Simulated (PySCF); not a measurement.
[Lu(HCN)2]3+ at several levels of theory

Computed with PySCF 2.14.0 (density fitting, no spin-orbit coupling) at the geometry relaxed with TPSS:

```xyz
7
[Lu(HCN)2]3+ (singlet in the valence; each metal's 4f electrons, 14 of them, lie in its core potential, out of spins and levels)
Lu   -0.0331   -1.3993    0.0000
N    -0.0044   -0.1878    1.8465
C     0.0101    0.4271    2.8415
H     0.0238    1.0092    3.7878
N    -0.0044   -0.1878   -1.8465
C     0.0101    0.4271   -2.8415
H     0.0238    1.0092   -3.7878
```

```csv
level,basis,state,HOMO (eV),gap (eV),charge on Lu1 (e),population of f-type functions on Lu1 (polarisation alone where 4f lies in the core),dipole about the centre of mass (D),largest force component (eV/Å)
TPSS,"Lu lcecp-1-SVP with ECP60, N def2-SVP, C def2-SVP, H def2-SVP",singlet,-24.11,5.62,2.10,0.03,5.14,0.00
TPSSh,the same,singlet,-24.64,6.52,2.14,0.03,5.07,0.47
M06-L,the same,singlet,-24.25,6.20,2.21,0.03,4.98,0.69
revPBE,the same,singlet,-24.08,5.34,2.05,0.03,5.17,0.48
TPSS,"Lu lcecp-1-TZVP with ECP60, N def2-TZVP, C def2-TZVP, H def2-TZVP",singlet,-24.03,5.59,2.31,0.03,5.16,0.85
```

In the lcecp rows the 4f levels are missing from HOMO and gap, and the state counts the valence alone.

Charges are Mulliken's, which hang on the basis. The relaxation used the grid (50, 194), these runs (75, 302) or, all-electron (x2c bases, spin-free X2C Hamiltonian), (99, 590).

Problem. What does PBE0 with Lu lcecp-1-SVP with ECP60, N def2-SVP, C def2-SVP, H def2-SVP give here?

Solution. state singlet, HOMO (eV) -25.47, gap (eV) 7.66, charge on Lu1 (e) 2.14, population of f-type functions on Lu1 (polarisation alone where 4f lies in the core) 0.03, dipole about the centre of mass (D) 5.04, largest force component (eV/Å) 0.94. Time: 3.8 s on 2 threads of Intel(R) Xeon(R) 6975P-C (Granite Rapids) (shared host), from an already converged density.

In the first row's basis the gap widens with exact exchange: 5.3 to 6.2 eV for revPBE, TPSS, M06-L (none); 6.5 to 7.7 eV for TPSSh, PBE0 (a fixed share).

No frequency check is given that shows the relaxed geometry to be a minimum. An lcecp potential fixes the number of 4f electrons, so in runs with it no electron can move into or out of that shell.
